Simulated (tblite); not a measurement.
A tight-binding relaxation on `C[CH](C)[GeH2][C@H](F)CBr`.

Computed with GFN2-xTB geometry optimisation, gas phase (tblite 0.8.0). Start geometry: from a force field or distance geometry. The command runs a driver script over a list of jobs; the input below is this job's line of settings and its coordinates in Å.

Command:
```bash
OMP_NUM_THREADS=1 python probes_run.py task.json out
```

Input:
```
{"job": {"kind": "relax", "xc": "GFN2-xTB", "basis": "xTB"}, "charge": 0, "multiplicity": 1}
C     -1.892300    -1.337100    -0.018700
C     -1.284700    -0.037500    -0.514400
C     -2.313500     1.041600    -0.212100
Ge     0.370900     0.270400     0.454200
C      1.842100     0.036700    -0.796600
F      1.695300    -1.171000    -1.479900
C      3.181700     0.012300    -0.082100
Br     3.428900     1.686400     0.885300
H     -1.137600    -2.063100     0.358600
H     -2.676600    -1.113600     0.772100
H     -2.388600    -1.807100    -0.919700
H     -1.061600    -0.094000    -1.593900
H     -2.312100     1.818500    -0.990700
H     -2.195500     1.456900     0.804300
H     -3.303700     0.540000    -0.290500
H      0.541800    -0.801400     1.593100
H      0.437900     1.650500     1.152600
H      1.886700     0.898100    -1.504900
H      3.147200    -0.783400     0.710200
H      4.028500    -0.192500    -0.739700
```

Output:
```
step      E/eV     max force
  0    -749.11543    1.643
  1    -749.31644    1.016
  2    -749.41602    0.667
  3    -749.45203    0.569
  4    -749.49137    0.381
  5    -749.51004    0.359
  6    -749.53239    0.366
  7    -749.55381    0.385
  8    -749.57595    0.297
  9    -749.59071    0.258
... (163 lines left out)
173    -749.79353    0.029
174    -749.79367    0.023
175    -749.79376    0.022
176    -749.79383    0.019
177    -749.79387    0.012
178    -749.79390    0.011
179    -749.79393    0.013
180    -749.79397    0.014
181    -749.79400    0.011
182    -749.79403    0.009
```

«max force» is the largest atomic force in eV/Å.

Q: From which step on does the largest force stay under 0.1 eV/Å, and how much energy is left to gain from there?

A: From step 79 (0.054 eV/Å), 26.8 meV above the end.

In short: energy lowered by 15.6 kcal/mol over 182 steps; largest atomic force 0.009 eV/Å at the end.

Q: Give the final coordinates.

A: 0.581 Å rms from the input after alignment:
```
atom  x, y, z in Å
C1    -1.6288   -1.3962   -0.2163
C2    -1.3872    0.0761   -0.5264
C3    -2.5511    0.9353   -0.0491
Ge4    0.3275    0.6949    0.2962
C5     1.9028   -0.0147   -0.7501
F6     1.5410   -1.2267   -1.3235
C7     3.1249   -0.2579    0.1058
Br8    3.5759    1.3901    1.0002
H9    -0.8073   -2.0094   -0.5816
H10   -1.7235   -1.5460    0.8585
H11   -2.5468   -1.7399   -0.6906
H12   -1.2931    0.1907   -1.6107
H13   -2.3840    1.9841   -0.2914
H14   -2.6702    0.8498    1.0300
H15   -3.4789    0.6157   -0.5216
H16    0.4875    0.1925    1.7120
H17    0.4490    2.1959    0.3355
H18    2.1527    0.6447   -1.5896
H19    2.9137   -0.9964    0.8792
H20    3.9908   -0.5717   -0.4791
```

Time: 1.8 s of wall time. Hardware: an Arm Neoverse V1 with one thread, shared host with 32 logical CPUs at a one-minute load of 24.
Labels such as C1 count atoms from 1, the log's own numbers from 0.
